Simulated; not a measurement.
The aim was a calculation of Sb₂, charge +1, doublet, at a GFN2-xTB geometry (a state made from the parent by changing its charge; the spin is typed, not shown lowest) (core potentials on Sb) with BLYP/def2-SVP.

Here is a job for the program.
Input:
```yaml
crystal:
  periodic: [false, false, false]
  atoms:
    - {symbol: Sb, position_ang: [-0.00000000, -0.00000000, -1.34486088]}
    - {symbol: Sb, position_ang: [0.00000000, 0.00000000, 1.34486088]}
basis:
  gaussian:
    orbitals: def2-SVP
hamiltonian:
  xc: blyp
total_charge: 1
```

What the program printed (banner, timings and long lists left out):

```
Functional definition: BLYP
632 factors; their error is unknown
mean field evaluation 1: about -13064.2511 eV, gradient 1.3e1 eV
mean field evaluation 2: about -13064.4199 eV, gradient 1.3e1 eV
mean field evaluation 4: about -13065.0094 eV, gradient 2.2e0 eV
mean field evaluation 8: about -13065.0152 eV, gradient 1.9e0 eV
mean field evaluation 16: about -13050.0649 eV, gradient 9.7e1 eV
mean field evaluation 32: about -13065.0283 eV, gradient 1.9e-2 eV
mean field evaluation 64: about -13063.1927 eV, gradient 1.5e1 eV
mean field -13065.02799315 eV, -480.1309229541 hartree, gradient 7.5e-6 eV, S^2 0.750000; 8 other end points of the search recorded, 0 dependent functions left out
reference -13065.02822539 eV, -480.1309314889 hartree; 23, 22 occupied and 29, 30 virtual orbitals, 632 factors
Total energy: -13065.02822539 eV, -480.1309314889 hartree
```

### Question
What went wrong, and how is it mended?

### Answer
The magnetization block was left out for an open shell. The run ends without an error, but with the result of another method (restricted open-shell): -480.13093 Eh against -480.13116 Eh for the correct input (0.146 kcal/mol). Mend: spin_polarized with the unpaired electrons.
```diff
 total_charge: 1
+magnetization: {spin_polarized: true, initial_magnetization: 1}
```
